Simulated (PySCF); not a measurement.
Species: C₆H₁₂O₃Si.
Numbering: `[CH3:1][Si:2]1([CH3:3])[CH2:4][C@H:5]([O:6][CH:7]=[O:8])[CH2:9][O:10]1`

NICS = −σ at a ghost point: NICS(0) at the centroid of the ring atoms, NICS(1) 1 Å to either side along the normal of their mean plane, zz for the tensor component along that normal. Level: GIAO PBE0/pcSseg-1 (PySCF, non-relativistic, gas phase) on the GFN2-xTB geometry, one conformer.

Ring bond lengths (Å), with Mayer bond orders in brackets: Si2–C4 1.914 (0.86), C4–C5 1.519 (1.02), C5–C9 1.534 (1.00), C9–O10 1.399 (0.92), O10–Si2 1.649 (0.97).

What do the NICS probes read (ppm)?

| ring | type | NICS(0) | NICS(1), two faces | NICS(1)zz, two faces | rms pucker (Å) | centre to ring atoms, mean (Å) |
| --- | --- | --- | --- | --- | --- | --- |
| Si2–C4–C5–C9–O10 | 5-membered ring with O and Si; formal bonds all single | -4.7 | -2.9 / -2.7 | -4.0 / -3.7 | 0.16 | 1.34 |

What can be read from them?

- Si2–C4–C5–C9–O10: mean NICS(1)zz -3.9 ppm, shielded. Si2, C4, C5, C9 have four or more neighbours, so the value isn't read as a sign of a π ring current.

What is the mean of the two in-plane components of NICS at the first NICS(1) probe listed for ring Si2–C4–C5–C9–O10, 1 Å off the ring?

The isotropic value is a third of the trace: (3 × -2.9 − (-4.0))/2 = -2.3 ppm.

List the ring angles and the Hirshfeld charges of the ring atoms.

- Si2–C4–C5–C9–O10: Si2 94.2° (+0.456 e), C4 100.7° (-0.179 e), C5 107.6° (+0.043 e), C9 110.0° (-0.003 e), O10 114.9° (-0.242 e); sum 527.5° against 540° for a flat convex ring.

What are the shieldings of the ring atoms and their hydrogens in the same run (means over atoms taken as equivalent)?

```csv
atoms,environment,σ isotropic (ppm)
Si2,oxygen-bound silicon,313.1
C4,sp3 carbon bound to silicon,166.9
C5,sp3 carbon bound to oxygen,109.9
C9,sp3 carbon bound to oxygen,109.6
O10,silyl ether oxygen,295.2
H on C4,methylene hydrogen,30.77
H on C4,methylene hydrogen,30.84
H on C5,methine hydrogen,26.13
H on C9,methylene hydrogen,27.62
H on C9,methylene hydrogen,27.25
```

On Arm Neoverse N1, one thread, on a shared host, this took 1.8 min and 1.0 GiB of memory at its peak. This is the whole shielding run at PBE0/pcSseg-1, SCF included.
